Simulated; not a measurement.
C3H7NSe can be A, `C=CC(N)[SeH]`, or B, `C[Se]CC=N`.

Isolated molecules relaxed with PBE0-D4/def2-TZVP; ΔE leaves out vibrations. CCSD(T)/CBS adds triple-zeta CCSD(T) − MP2 to the extrapolated MP2 energy (def2 sets, frozen cores). Functionals use def2-TZVPP. B3LYP here is the variant with VWN-RPA as its local correlation; programs differ in this. For Se outer-core shells are correlated without core-valence functions, which leaves a few kJ/mol of doubt a bond. Scalar relativity is left out up to krypton. Each species was taken in one conformer, which may not be the lowest.

A:

Z-matrix (Å, degrees):
```
C
C 1 1.486
Se 1 1.976 2 110.8
N 1 1.443 2 110.4 3 -120.5
H 1 1.099 2 109.4 3 111.7
C 2 1.326 1 124.0 3 -112.7
H 2 1.087 1 115.1 3 68.6
H 3 1.469 1 93.5 2 -69.2
H 4 1.014 1 110.3 2 -61.2
H 4 1.012 1 111.1 2 177.9
H 6 1.086 2 121.4 1 0.9
H 6 1.083 2 121.5 1 -180.0
```

B:

```xyz
12

C     1.010   -1.454    0.669
Se   -0.879   -1.288    0.246
C    -0.976    0.648    0.356
C    -0.361    1.397   -0.796
N     0.064    0.941   -1.889
H     1.202   -1.085    1.675
H     1.251   -2.516    0.621
H     1.612   -0.913   -0.059
H    -2.039    0.898    0.425
H    -0.523    0.971    1.297
H    -0.296    2.480   -0.637
H    -0.065   -0.078   -1.908
```

Task: Which isomer does CCSD(T)/CBS put lower? Give the gap. (Estimate.)

Result: Computed: B, by 5.7 kcal/mol.

Task: Give E(B) − E(A) in kcal/mol with r2SCAN-D4, ωB97M-V, B3LYP, HF/def2-TZVPP, B2PLYP, B3LYP-D4, PBE-D4. (An estimate is asked.)

Result: The calculation gave: r2SCAN-D4 -6.5, ωB97M-V -6.2, B3LYP -6.1, HF/def2-TZVPP -5.6, B2PLYP -6.5, B3LYP-D4 -6.0, PBE-D4 -6.8. None reverses the order clearly.

Largest T1 diagnostic: 0.010.

In def2-TZVPP, CCSD(T) changes the Hartree–Fock value by −1.1 kcal/mol (the triples alone add −0.3 kcal/mol) and MP2 changes it by −1.1 kcal/mol.

Wall-clock times of runs on species here (12 atoms): PBE-D4/def2-TZVPP single point (2 runs), 1.2 to 2.9 s each; PBE0-D4/def2-TZVPP single point (2 runs), 1.4 to 3.6 s each; r2SCAN-D4/def2-TZVPP single point (2 runs), 2 to 5.5 s each; wB97M-V/def2-TZVPP single point (2 runs), 5 to 12 s each; PBE0-D4/def2-TZVP relaxation (2 runs), 19 to 34 s each; CCSD(T)/def2-TZVPP single point (2 runs), 1.8 to 5.1 min each. They ran on 4 threads of AMD EPYC 9B45 or Arm Neoverse V2. The hosts were shared with other jobs. The program was a development build.
